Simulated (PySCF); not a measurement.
C2H5AlClN, neutral, multiplicity 1. Atoms are numbered in the order given.

```xyz
10

Al     1.0597    -1.0092    -0.0944
H      1.5668    -1.4586     1.3410
H      2.0883    -0.6672    -1.2540
Cl    -0.8026    -1.8861    -0.7361
C     -0.6250     3.2083     0.8517
C     -0.0617     1.9012     0.5670
N      0.3778     0.8608     0.3386
H     -1.7124     3.1843     0.6843
H     -0.1734     3.9616     0.1888
H     -0.4260     3.4804     1.8992
```

The structure is a stationary point at B3LYP-D3(BJ)/def2-SVP. The structure was generated by enumeration; whether it is a known compound was not checked.

These are PBE/pcSseg-1 in PySCF values and carry that method's errors.

GIAO shieldings, no solvent; atoms alike by connectivity are averaged. δ = σ(ref) − σ: ¹H against TMS (σ = 31.49 ppm); ³⁵Cl against HCl (σ = 936.5 ppm); ¹³C against TMS (σ = 182.0 ppm); ¹⁵N against NH3 (σ = 267.0 ppm), references at their B3LYP-D3(BJ)/def2-TZVP geometries, non-relativistic (without spin–orbit terms, shifts of atoms bonded to Cl or Br come out too high).

Question: Estimate the chemical shifts. (Estimate from the structure and the level; the computed values follow.)

Answer: 
```
nucleus        atoms  count  δ (ppm)
-------  -----------  -----  -------
¹H            H2, H3      2     4.52
¹H       H8, H9, H10      3     2.59
³⁵Cl             Cl4      1    -40.2
¹³C               C6      1    125.3
¹³C               C5      1      3.8
¹⁵N               N7      1    243.8
```
